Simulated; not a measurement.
The numbers below are computed, except where a source is named.
Removal energies from the americium ion Am6+, [Rn] 5f(5/2: 3, 7/2: 0), by Delta-SCF beside the eigenvalue of the level emptied. Level of theory: Dirac Kohn-Sham, PBE, spin-unpolarised, spherical densities, finite nucleus; Fermi nuclear charge, rms radius of each element as measured or else 0.836 A^(1/3) + 0.57 fm (a radial shooting solver on a logarithmic mesh with Libxc functionals). Sub-shells are occupied by j as written (lower j first in brackets).

5f5/2: final configuration [Rn] 5f(5/2: 2, 7/2: 0); Delta-SCF (eV) 88.091; -eigenvalue (eV) 78.876
6p3/2: final configuration [Hg] 5f(5/2: 3, 7/2: 0) 6p(1/2: 2, 3/2: 3); Delta-SCF (eV) 94.458; -eigenvalue (eV) 87.586
6p1/2: final configuration [Hg] 5f(5/2: 3, 7/2: 0) 6p(1/2: 1, 3/2: 4); Delta-SCF (eV) 109.23; -eigenvalue (eV) 101.67
6s1/2: final configuration [Xe] 4f14 5d10 5f(5/2: 3, 7/2: 0) 6s1 6p6; Delta-SCF (eV) 131.44; -eigenvalue (eV) 123.41

Run times: 5 timed runs behind this took 0.24 to 0.25 s of wall time each (median 0.25 s), on one thread (processor not recorded).
